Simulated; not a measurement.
Minus the highest occupied eigenvalue as an estimate of the ionisation energy, Hf20+ to Hf39+. The LB94 potential has the -1/r tail that LDA and GGA lack but no energy functional. All-electron calculation, Dirac Kohn-Sham, LB94 model potential, spin-unpolarised, spherical densities, finite nucleus; open shells fill j = l - 1/2 first; Fermi nuclear charge, rms radius 5.347 fm. Program: a radial shooting solver on a logarithmic mesh with Libxc functionals.

species      configuration   HOMO  -e(HOMO) (eV)  <r> (bohr)  IE, NIST (eV)    kind
Hf20+        [Kr] 4d10 4f6  4f5/2         538.29       0.506            570  theory
Hf21+        [Kr] 4d10 4f5  4f5/2         581.31       0.496            610  theory
Hf22+        [Kr] 4d10 4f4  4f5/2         625.55       0.487            650  theory
Hf23+        [Kr] 4d10 4f3  4f5/2         670.96       0.479            690  theory
Hf24+        [Kr] 4d10 4f2  4f5/2         717.55       0.471            730  theory
Hf25+        [Kr] 4d10 4f1  4f5/2         765.29       0.463            772  theory
Hf26+            [Kr] 4d10  4d5/2         999.26       0.475           1002  theory
Hf27+             [Kr] 4d9  4d5/2         1046.8       0.471           1047  theory
Hf28+             [Kr] 4d8  4d5/2         1095.0       0.467           1094  theory
Hf29+             [Kr] 4d7  4d5/2         1143.9       0.463           1146  theory
Hf30+             [Kr] 4d6  4d5/2         1193.4       0.458           1195  theory
Hf31+             [Kr] 4d5  4d5/2         1243.6       0.454           1245  theory
Hf32+             [Kr] 4d4  4d3/2         1310.6       0.444           1311  theory
Hf33+             [Kr] 4d3  4d3/2         1362.7       0.440           1362  theory
Hf34+             [Kr] 4d2  4d3/2         1415.5       0.436           1417  theory
Hf35+             [Kr] 4d1  4d3/2         1468.9       0.432           1467  theory
Hf36+                 [Kr]  4p3/2         1671.1       0.440           1669  theory
Hf37+    [Ar] 3d10 4s2 4p5  4p3/2         1724.5       0.437           1719  theory
Hf38+    [Ar] 3d10 4s2 4p4  4p3/2         1778.4       0.434           1776  theory
Hf39+    [Ar] 3d10 4s2 4p3  4p3/2         1832.8       0.431           1827  theory

Reference values: NIST Atomic Spectra Database (exp. = measured, semi-emp. = semi-empirical, theory = theoretical value adopted there). Spin polarisation and multiplet splitting are left out.

Beside tabulated values, note that spin-unpolarised runs miss the spin-polarisation part of the exchange energy of open shells.

Time and hardware: 20 timed runs behind this took 0.06 to 0.1 s of wall time each (median 0.08 s), on one thread (processor not recorded).
